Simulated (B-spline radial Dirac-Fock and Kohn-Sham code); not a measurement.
**Magnetic form factor of the 4d shell of U⁵⁰⁺**

System: uranium as U⁵⁰⁺, configuration [Kr] 4d6.

These are calculated numbers from a radial finite-basis atomic code; the model is Dirac-Fock orbitals of the configuration average with a finite nucleus. ⟨j_K⟩ is the integral of the 4d radial density with the spherical Bessel function j_K(4πsr), s = sin θ/λ.

```
s (Å⁻¹)    ⟨j0⟩    ⟨j2⟩    ⟨j4⟩
      0  1.0000  0.0000  0.0000
   0.05  0.9980  0.0008  0.0000
    0.1  0.9918  0.0033  0.0000
   0.15  0.9817  0.0073  0.0000
    0.2  0.9677  0.0128  0.0001
   0.25  0.9499  0.0198  0.0001
    0.3  0.9286  0.0282  0.0003
   0.35  0.9039  0.0377  0.0005
    0.4  0.8762  0.0483  0.0009
   0.45  0.8456  0.0598  0.0014
    0.5  0.8126  0.0721  0.0021
    0.6  0.7403  0.0981  0.0042
    0.7  0.6620  0.1250  0.0073
    0.8  0.5806  0.1512  0.0117
    0.9  0.4986  0.1755  0.0174
      1  0.4186  0.1966  0.0245
    1.1  0.3427  0.2138  0.0329
    1.2  0.2727  0.2262  0.0424
    1.4  0.1552  0.2362  0.0637
    1.6  0.0712  0.2267  0.0856
```

Radial moments of the shell: ⟨r²⟩ = 0.1111, ⟨r⁴⟩ = 0.01804, ⟨r⁶⟩ = 0.003839 in powers of bohr.
